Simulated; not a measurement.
potassium atom (K), doublet; BLYP/STO-3G.

Starting point, a job that works:

Here is a job for the program.
Input:
```yaml
crystal:
  periodic: [false, false, false]
  atoms:
    - {symbol: K, position_ang: [0.00000000, 0.00000000, 0.00000000]}
basis:
  gaussian:
    orbitals: STO-3G
hamiltonian:
  xc: blyp
magnetization: {spin_polarized: true, initial_magnetization: 1}
```

It converges to -593.72513 Eh.

Edit:
```diff
   xc: blyp
-magnetization: {spin_polarized: true, initial_magnetization: 1}
+magnetization: {spin_polarized: true, initial_magnetization: 2}
```

**Question.** What does the program do after this edit?

**Answer.** initial_magnetization was given the multiplicity, not the unpaired electrons. The program stops before any SCF cycle: `Error: a molecule whose nuclei and cores have a total charge of 19 cannot have a net charge of 0 together with 2 unpaired electrons`.

Edit:
Input:
```diff
   atoms:
-    - {symbol: K, position_ang: [0.00000000, 0.00000000, 0.00000000]}
+    - {symbol: K, position: [0.00000000, 0.00000000, 0.00000000]}
 basis:
```

**Question.** What does the program do after this edit?

**Answer.** position was typed without its unit. The program stops before any SCF cycle: `Error: invalid value for 'crystal.atoms': an atom of a molecule in open space has symbol and position_ang alone`.

Edit:
```diff
   xc: blyp
-magnetization: {spin_polarized: true, initial_magnetization: 1}
+magnetization: {spin_polarized: true, initial_magnetization: 3}
```

**Question.** What does the program do after this edit?

**Answer.** 3 unpaired electrons were typed, another state of the same parity. The run ends without an error, but with the wrong result: -592.92607 Eh against -593.72513 Eh for the correct input (501.4 kcal/mol). Signs: <S^2> 3.75 in place of 0.75.
